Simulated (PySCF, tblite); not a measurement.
Isomers of C5H7O2Si (doublet state), one GFN2-xTB conformer each. Single-point energies are computed at B3LYP/pcH-1 (PySCF, gas phase, no added dispersion term), electronic only. GFN2-xTB treats the open shell by occupation alone, and not every SCF solution was tested for stability.

Task: Rank them by B3LYP/pcH-1 energy, lowest first (kcal/mol).
A. `[CH:1]#[C:2][Si@@:3]1([OH:4])[O:5][CH:6][C@H:7]1[CH3:8]` (doublet state) with C2–Si3–O4–H 158°
B. `[CH2:1]=[C:2][C:3](=[O:4])[C:5](=[O:6])[CH2:7][SiH3:8]` (doublet state) with C1–C2–C3–O4 -124°, C2–C3–C5–O6 41°, C3–C5–C7–Si8 -54°
C. `[CH:1]#[C:2][Si@@:3]1([OH:4])[O:5][CH2:6][C:7]1[CH3:8]` (doublet state) with C2–Si3–O4–H 160°

Result: C (0.0), A (2.3), B (52.5).

As drawn, the lowest has a four-membered ring, an O–H bond and an Si–O bond, which the highest lacks. Neighbours under 5.0 kcal/mol apart (C#C[Si@@]1(O)OC[C]1C and C#C[Si@@]1(O)O[CH][C@H]1C) can change places with a better method, another conformer or zero-point energy. GFN2-xTB itself gives, in the same order: 0.0, 4.4, 22.5. Both levels put the same isomer lowest; measured from each level's own lowest isomer, the values differ by up to 30.0 kcal/mol (C=[C]C(=O)C(=O)C[SiH3]: 22.5 against 52.5).

Task: What happens when harmonic zero-point energies from GFN2-xTB frequencies are added?

Result: 
```tsv
SMILES	ZPE (kcal/mol)	electronic (kcal/mol)	with ZPE (kcal/mol)
C#C[Si@@]1(O)OC[C]1C	66.0	0.0	0.0
C#C[Si@@]1(O)O[CH][C@H]1C	65.9	2.3	2.2
C=[C]C(=O)C(=O)C[SiH3]	61.4	52.5	47.9
```

The zero-point energies span 4.6 kcal/mol. The order is unchanged.

Task: As an exercise, what shares would exp(−E/RT) give at 2000 K from these electronic energies alone (no entropy, no degeneracies)?

Result: RT = 3.974 kcal/mol: C#C[Si@@]1(O)OC[C]1C 63.9 %, C#C[Si@@]1(O)O[CH][C@H]1C 36.1 %, C=[C]C(=O)C(=O)C[SiH3] under 0.1 %.

Wall times with 15 atoms in the input: PySCF (3 runs), 76 s to 1.8 min each. They ran on one thread of Arm Neoverse V1 or Arm Neoverse V2. The hosts were shared with other jobs, which can slow a run.
